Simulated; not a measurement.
Geometry optimisation, RHF/def2-SVP.

Input file:

```yaml
crystal:
  periodic: [false, false, false]
  atoms:
    - { symbol: "N", position_ang: [-0.6683, -0.1042, 1.6795] }
    - { symbol: Si, position_ang: [0.0005, -1.0031, 0.3264] }
    - { symbol: Se, position_ang: [-0.5266, -3.2054, 0.5948] }
    - { symbol: Se, position_ang: [-0.7737, -0.2788, -1.672] }
    - { symbol: Si, position_ang: [0.4137, 1.6046, -1.6142] }
    - { symbol: H, position_ang: [-1.7527, -0.0789, 1.5369] }
    - { symbol: H, position_ang: [-0.4019, 0.9373, 1.5369] }
    - { symbol: H, position_ang: [-0.90806, -3.89579, -0.71621] }
    - { symbol: H, position_ang: [0.2243, -3.1906, 2.011] }
    - { symbol: H, position_ang: [1.8328, 1.2609, -1.4145] }
    - { symbol: H, position_ang: [-0.0283, 2.4529, -0.4488] }
    - { symbol: H, position_ang: [0.2533, 2.3674, -2.8333] }
basis:
  gaussian: { orbitals: def2-SVP }
hamiltonian:
  xc: hf
relax:
  f_tol: 0.02
  max_steps: 50
output:
  orbitals: {}
```

Command:

```bash
$ dft run input.yaml --threads 2 --pin off --max-ram 3072MiB --backend cpu --events-out ev --progress --plain --runs-dir out
```

Where does it end, and by what steps?

It did not converge within its limit. After 49 steps the energy has fallen by 5.441 eV; H9 moved furthest, 2.28 Å. Parted: Si2–Se3 (2.28 → 5.01 Å).

```
step  energy less start (eV)  largest force component (eV/Å)  accepted
   0                  0.0000                           4.518       yes
   2                 -3.4122                           3.287       yes
   4                 -4.2809                           1.932       yes
   6                 -4.7667                           1.208       yes
   8                 -5.0081                           2.024       yes
  10                 -5.1480                           1.831       yes
  12                 -5.1348                           1.064        no
  14                 -5.2278                           0.065       yes
  16                 -5.2335                           0.035       yes
  18                 -5.2351                           0.215        no
  20                 -5.2401                           0.089       yes
  22                 -5.2425                           0.171       yes
  24                 -5.2466                           0.422        no
  26                 -5.2533                           0.073       yes
  28                 -5.2715                           0.539       yes
  30                 -5.3425                           0.161       yes
  32                 -5.3902                           0.623       yes
  34                 -5.4155                           0.612       yes
  36                 -5.4272                           0.099       yes
  38                 -5.4244                           0.457        no
  40                 -5.4326                           0.034       yes
  42                 -5.4343                           0.154       yes
  44                 -5.4367                           0.073        no
  46                 -5.4390                           0.198       yes
  48                 -5.4366                           0.259        no
  49                 -5.4412                           0.117       yes
```

```xyz
12
Properties=species:S:1:pos:R:3
N -0.961 0.280 2.305
Si 0.226 0.888 1.248
Se -0.892 -3.957 0.616
Se -0.986 0.691 -0.743
Si 0.544 1.587 -2.202
H -1.874 -0.059 2.076
H -0.759 0.185 3.282
H -0.433 -3.156 -0.512
H 0.207 -4.907 0.509
H 1.896 1.050 -1.932
H 0.583 3.062 -2.099
H 0.113 1.203 -3.562
```

Run time: 3.5 min on 2 threads of Arm Neoverse V2, with other jobs on the host, peak memory 0.44 GiB.
